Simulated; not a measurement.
Results of a calculation; reference values are marked as such.
All-electron atom: Au0.25- in [Xe] 4f14 5d10 6s(up 1, down 0.25) (fractional occupations, a model configuration).

Level of theory: scalar-relativistic Kohn-Sham, PBEsol, spin-polarised, spherical densities, point nucleus (a radial shooting solver on a logarithmic mesh with Libxc functionals).

Energy parts (eV):
total: -517197.65
kinetic: 578792.40
electron-nucleus: -1287400.91
Hartree: 201127.59
exchange-correlation: -9716.72

Orbitals (lengths in bohr, moments of r in powers of bohr; r(max) is where P^2 peaks; r(90%) holds 90 % of the orbital's charge):
[
 {"orbital": "1s up", "occ.": "1", "eigenvalue (eV)": "-80758.19", "r(90%)": "0.0308", "<1/r>": "95.80", "r(max)": "0.01042", "<r^4>": "4.245e-07"},
 {"orbital": "1s down", "occ.": "1", "eigenvalue (eV)": "-80758.17", "r(90%)": "0.0308", "<1/r>": "95.80", "r(max)": "0.01042", "<r^4>": "4.245e-07"},
 {"orbital": "2s up", "occ.": "1", "eigenvalue (eV)": "-14247.43", "r(90%)": "0.110", "<1/r>": "22.46", "r(max)": "0.06017", "<r^4>": "0.00006224"},
 {"orbital": "2s down", "occ.": "1", "eigenvalue (eV)": "-14247.43", "r(90%)": "0.110", "<1/r>": "22.46", "r(max)": "0.06017", "<r^4>": "0.00006224"},
 {"orbital": "2p up", "occ.": "3", "eigenvalue (eV)": "-12316.39", "r(90%)": "0.105", "<1/r>": "19.97", "r(max)": "0.04982", "<r^4>": "0.00005054"},
 {"orbital": "2p down", "occ.": "3", "eigenvalue (eV)": "-12316.39", "r(90%)": "0.105", "<1/r>": "19.97", "r(max)": "0.04982", "<r^4>": "0.00005054"},
 {"orbital": "3s up", "occ.": "1", "eigenvalue (eV)": "-3361.084", "r(90%)": "0.270", "<1/r>": "8.323", "r(max)": "0.1697", "<r^4>": "0.002252"},
 {"orbital": "3s down", "occ.": "1", "eigenvalue (eV)": "-3361.080", "r(90%)": "0.270", "<1/r>": "8.323", "r(max)": "0.1697", "<r^4>": "0.002252"},
 {"orbital": "3p up", "occ.": "3", "eigenvalue (eV)": "-2801.128", "r(90%)": "0.277", "<1/r>": "7.590", "r(max)": "0.1690", "<r^4>": "0.002476"},
 {"orbital": "3p down", "occ.": "3", "eigenvalue (eV)": "-2801.124", "r(90%)": "0.277", "<1/r>": "7.590", "r(max)": "0.1690", "<r^4>": "0.002476"},
 {"orbital": "3d up", "occ.": "5", "eigenvalue (eV)": "-2203.238", "r(90%)": "0.260", "<1/r>": "7.144", "r(max)": "0.1376", "<r^4>": "0.001903"},
 {"orbital": "3d down", "occ.": "5", "eigenvalue (eV)": "-2203.235", "r(90%)": "0.260", "<1/r>": "7.144", "r(max)": "0.1376", "<r^4>": "0.001903"},
 {"orbital": "4s up", "occ.": "1", "eigenvalue (eV)": "-727.6634", "r(90%)": "0.584", "<1/r>": "3.568", "r(max)": "0.3827", "<r^4>": "0.05051"},
 {"orbital": "4s down", "occ.": "1", "eigenvalue (eV)": "-727.6575", "r(90%)": "0.584", "<1/r>": "3.568", "r(max)": "0.3827", "<r^4>": "0.05051"},
 {"orbital": "4p up", "occ.": "3", "eigenvalue (eV)": "-544.0734", "r(90%)": "0.629", "<1/r>": "3.220", "r(max)": "0.4029", "<r^4>": "0.06762"},
 {"orbital": "4p down", "occ.": "3", "eigenvalue (eV)": "-544.0659", "r(90%)": "0.629", "<1/r>": "3.220", "r(max)": "0.4029", "<r^4>": "0.06762"},
 {"orbital": "4d up", "occ.": "5", "eigenvalue (eV)": "-323.8276", "r(90%)": "0.684", "<1/r>": "2.886", "r(max)": "0.4104", "<r^4>": "0.09365"},
 {"orbital": "4d down", "occ.": "5", "eigenvalue (eV)": "-323.8186", "r(90%)": "0.684", "<1/r>": "2.886", "r(max)": "0.4104", "<r^4>": "0.09365"},
 {"orbital": "4f up", "occ.": "7", "eigenvalue (eV)": "-79.2703", "r(90%)": "0.801", "<1/r>": "2.462", "r(max)": "0.3753", "<r^4>": "0.1875"},
 {"orbital": "4f down", "occ.": "7", "eigenvalue (eV)": "-79.2610", "r(90%)": "0.801", "<1/r>": "2.462", "r(max)": "0.3753", "<r^4>": "0.1875"},
 {"orbital": "5s up", "occ.": "1", "eigenvalue (eV)": "-106.4979", "r(90%)": "1.32", "<1/r>": "1.462", "r(max)": "0.8474", "<r^4>": "1.353"},
 {"orbital": "5s down", "occ.": "1", "eigenvalue (eV)": "-106.4993", "r(90%)": "1.32", "<1/r>": "1.462", "r(max)": "0.8475", "<r^4>": "1.351"},
 {"orbital": "5p up", "occ.": "3", "eigenvalue (eV)": "-57.8585", "r(90%)": "1.56", "<1/r>": "1.238", "r(max)": "0.9523", "<r^4>": "2.599"},
 {"orbital": "5p down", "occ.": "3", "eigenvalue (eV)": "-57.8469", "r(90%)": "1.56", "<1/r>": "1.238", "r(max)": "0.9523", "<r^4>": "2.584"},
 {"orbital": "5d up", "occ.": "5", "eigenvalue (eV)": "-5.0597", "r(90%)": "2.62", "<1/r>": "0.8189", "r(max)": "1.218", "<r^4>": "23.66"},
 {"orbital": "5d down", "occ.": "5", "eigenvalue (eV)": "-4.8575", "r(90%)": "2.58", "<1/r>": "0.8265", "r(max)": "1.214", "<r^4>": "22.39"},
 {"orbital": "6s up", "occ.": "1", "eigenvalue (eV)": "-4.3353", "r(90%)": "4.42", "<1/r>": "0.4381", "r(max)": "2.340", "<r^4>": "169.0"},
 {"orbital": "6s down", "occ.": "0.25", "eigenvalue (eV)": "-3.7963", "r(90%)": "4.48", "<1/r>": "0.4374", "r(max)": "2.327", "<r^4>": "179.0"}
]

The highest occupied level is 6s down at -3.796 eV. The density falls to 0.001 e/bohr^3 at r = 4.39 bohr.

Run time: the calculation behind this took 0.28 s on one thread (processor not recorded).
